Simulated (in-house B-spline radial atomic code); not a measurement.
Whole-atom quantities along the 76-electron series, configuration [Xe] 4f14 5d8. Breit and QED terms are first order and not part of the total energy; the density at the nucleus is averaged over the nuclear charge. Computed with a radial B-spline atomic code at the basis-set limit: Dirac-Hartree-Fock, average of the configuration, finite nuclei.

```csv
ion,Z,E/Z² (Eh),Σ<r²> (bohr²),n(0)/Z³ (bohr⁻³),Lamb diamagnetic shielding (ppm),repulsion over attraction,Breit energy (eV),self-energy (eV),vacuum polarisation (eV),Dirac less non-relativistic energy (Eh)
Th14+,90,-3.266,17.242,6.3167,13264.9,0.13101,918.38,838.55,-191.69,-2149.24
Pa15+,91,?,?,?,?,?,?,?,?,?
U16+,92,-3.3054,15.596,6.9179,13764.1,0.12824,994.48,921.51,-217.35,-2386.53
Np17+,93,-3.3252,14.868,7.3539,14020.8,0.12684,1034.44,965.93,-231.76,-2514.12
Pu18+,94,-3.345,14.194,7.6172,14279.8,0.12546,1075.54,1012.36,-246.51,-2646.24
Am19+,95,-3.3648,13.568,8.0069,14544.3,0.12407,1118.03,1060.97,-262.57,-2785.1
Cm20+,96,-3.3849,12.985,8.5116,14814.6,0.12266,1161.96,1111.83,-280.01,-2930.95
Bk21+,97,-3.4049,12.441,8.9699,15089.1,0.12127,1207.23,1164.96,-298.35,-3082.88
Cf22+,98,-3.4251,11.932,9.4292,15368.5,0.11987,1253.92,1220.47,-317.83,-3241.5
Es23+,99,-3.4454,11.455,9.9415,15653.7,0.11848,1302.13,1278.5,-338.71,-3407.48
Fm24+,100,-3.4657,11.007,10.454,15944.3,0.11708,1351.85,1339.18,-360.88,-3580.71
Md25+,101,?,?,?,?,?,?,?,?,?
No26+,102,-3.507,10.188,11.657,16544.9,0.11428,1456.22,1469.3,-410.2,-3951.58
Lr27+,103,-3.5278,9.8137,12.259,16854.5,0.11289,1510.9,1539.09,-437.2,-4149.18
Rf28+,104,-3.5489,9.4595,12.966,17172,0.11149,1567.41,1612.42,-466.37,-4356.22
Db29+,105,-3.5701,9.1244,13.722,17497.1,0.11009,1625.78,1689.55,-497.61,-4572.65
Sg30+,106,-3.5916,8.8068,14.533,17830.2,0.10869,1686.07,1770.81,-531.11,-4798.89
Bh31+,107,?,?,?,?,?,?,?,?,?
Hs32+,108,-3.6353,8.2194,16.365,18523,0.10588,1812.77,1945.88,-605.74,-5283
Mt33+,109,-3.6574,7.9474,17.253,18881.5,0.10448,1879.19,2039.27,-646.49,-5540.55
Ds34+,110,-3.6798,7.6884,18.252,19250.7,0.10308,1947.92,2139.24,-690.49,-5810.24
```

Fill in the row of Pa15+.

E/Z² (Eh): -3.2857; Σ<r²> (bohr²): 16.384; n(0)/Z³ (bohr⁻³): 6.6863; Lamb diamagnetic shielding (ppm): 13513.3; repulsion over attraction: 0.12962; Breit energy (eV): 955.88; self-energy (eV): 879.13; vacuum polarisation (eV): -204.33; Dirac less non-relativistic energy (Eh): -2265.71.

Fill in the row of Md25+.

E/Z² (Eh): -3.4863; Σ<r²> (bohr²): 10.585; n(0)/Z³ (bohr⁻³): 11.036; Lamb diamagnetic shielding (ppm): 16241.4; repulsion over attraction: 0.11568; Breit energy (eV): 1403.21; self-energy (eV): 1402.72; vacuum polarisation (eV): -384.71; Dirac less non-relativistic energy (Eh): -3762.04.

Fill in the row of Bh31+.

E/Z² (Eh): -3.6133; Σ<r²> (bohr²): 8.5056; n(0)/Z³ (bohr⁻³): 15.402; Lamb diamagnetic shielding (ppm): 18171.9; repulsion over attraction: 0.10729; Breit energy (eV): 1748.36; self-energy (eV): 1856.52; vacuum polarisation (eV): -567.03; Dirac less non-relativistic energy (Eh): -5035.42.

With what power of Z does the column «Breit energy (eV)» change over this range?

A fit of the logarithm of its size against log Z from Z = 90 to 110 has slope 3.74.

Time and hardware: 42 timed runs behind this took 0.07 to 2.1 s of wall time each (median 0.43 s), on one thread (processor not recorded).
